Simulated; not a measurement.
C2H7BSi can be A, `B1C[SiH2]C1`, or B, `CB1C[SiH2]1`.

Computed with an electronic-structure code on PBE0-D4/def2-TZVP structures; ΔE is electronic, products minus reactants. CCSD(T)/CBS is the MP2 limit (def2-TZVPP, def2-QZVPP) plus CCSD(T) − MP2 in def2-TZVPP, frozen cores. DFT in def2-TZVPP. B3LYP here is the variant with VWN-RPA as its local correlation; programs differ in this.

Question: Which isomer does CCSD(T)/CBS put lower? Give the gap. (Best estimate.)

Answer: the program gave: A, by 26.5 kcal/mol.

Question: Give E(B) − E(A) in kcal/mol with LDA (SPW92), B3LYP, PBE0-D4, B3LYP-D4, HF/def2-TZVPP, r2SCAN-D4, BLYP-D4. (Estimate.)

Answer: Computed: LDA (SPW92) 24.1, B3LYP 23.4, PBE0-D4 25.3, B3LYP-D4 24.3, HF/def2-TZVPP 28.1, r2SCAN-D4 25.0, BLYP-D4 22.3. None reverses the order clearly.

Question: Does the order hold for the free energy at 298.15 K (harmonic terms from PBE0-D4)? (An estimate is asked.)

Answer: the program gave: Yes: G(B) − G(A) = +24.7 kcal/mol.

Largest T1 diagnostic: 0.013.

Leaving LDA and LC-ωPBE aside and taking each functional with its dispersion term where it has one, the values, not all of them listed here, spread over 5.3 kcal/mol, from BLYP-D4 to PBE-QIDH. LDA lies +1.7 kcal/mol from PBE without D4. From PBE to PBE0 (25 % exact exchange), in def2-TZVPP and without D4, E(B) − E(A) moves by +2.5 kcal/mol.

Wall times of runs on species here (11 atoms): BLYP-D4/def2-TZVPP single point (2 runs), 2.7 to 4 s each; B3LYP-D4/def2-TZVPP single point (2 runs), 5.5 to 10 s each; MP2/def2-QZVPP single point (2 runs), 28 to 54 s each; CCSD(T)/def2-TZVPP single point (2 runs), 7.4 to 9.8 min each. They ran on 2 threads of Arm Neoverse V1 or Arm Neoverse V2. The hosts were shared, so the times are rough. The program was a development build.
